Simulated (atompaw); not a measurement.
# Scattering properties, PAW (atompaw) potential for sulfur (S)

- Element: sulfur (S)
- Generator: atompaw 4.2.0.5
- Type: PAW
- Functional: PBEsol
- Relativity: scalar-relativistic
- Frozen core: [Ne]
- Valence charge: 6
- Reference configuration: 3s2 3p4
- Partial waves: 3s (bound): rc 1.55 bohr; 3s channel at -0.9 Ry: rc 1.55 bohr; 3p (bound): rc 1.55 bohr; 3p channel at 0.85 Ry: rc 1.55 bohr
- Local potential: troulliermartins scheme with l = 2 at 0 Ry, radius 1.40 bohr
- Core correction: smooth core density matched at 0.95 bohr
- Augmentation charge: sinc compensation charge, radius 1.15 bohr; PAW radius 1.55 bohr; waves and projectors: custom polynom vanderbiltortho

The phase is arctan(r·u′/u) with u = r·R(r), unwrapped; energies in Ry, scanned from -3 to 5 Ry. A pole is an energy at which the radial function vanishes at the test radius. The pseudo phase is shifted by a multiple of π to meet the all-electron one at the reference energy, and phase errors are pseudo minus all-electron; the curves can meet again beyond the range given. Levels narrower than the energy grid can be missing from the lists of poles.

For each channel, where are the poles, and over which energies does the pseudopotential scatter like the atom?

| channel | radius (bohr) | reference energy (Ry) | poles, all-electron | poles, pseudo | unbroken range about the reference energy with phases within 0.05 rad | phase error 1 Ry above the reference energy (rad) |
| --- | --- | --- | --- | --- | --- | --- |
| s | 1.55 | -1.26 | 3.73 | 3.73 | the whole range | +0.000 |
| p | 1.55 | -0.51 | 4.83 | 4.55 | the whole range | -0.000 |

Note: ghost state, extra bound levels that the all-electron valence spectrum of the same l lacks: s at -421.4 eV. A true bound ghost makes a file unfit for plane-wave use.

Phases in the s channel:

```tsv
E (Ry)	all-electron	pseudo
-3.00	0.833	0.833
-2.76	0.751	0.751
-2.52	0.648	0.648
-2.28	0.519	0.519
-2.04	0.358	0.358
-1.80	0.163	0.163
-1.56	-0.059	-0.059
-1.32	-0.291	-0.291
-1.08	-0.509	-0.509
-0.84	-0.697	-0.697
-0.60	-0.852	-0.852
-0.36	-0.975	-0.975
-0.12	-1.074	-1.074
0.12	-1.153	-1.153
0.36	-1.218	-1.218
0.60	-1.271	-1.271
0.84	-1.315	-1.315
1.08	-1.353	-1.353
1.32	-1.386	-1.386
1.56	-1.414	-1.414
1.80	-1.439	-1.439
2.04	-1.461	-1.461
2.28	-1.481	-1.481
2.52	-1.499	-1.499
2.76	-1.516	-1.516
3.00	-1.531	-1.531
3.24	-1.545	-1.545
3.48	-1.558	-1.558
3.72	-1.570	-1.570
3.96	-1.582	-1.582
4.20	-1.593	-1.593
4.44	-1.604	-1.604
4.68	-1.614	-1.615
4.92	-1.624	-1.625
```

Run time: the atompaw run behind this took 2.8 s of wall time on one thread (processor not recorded).
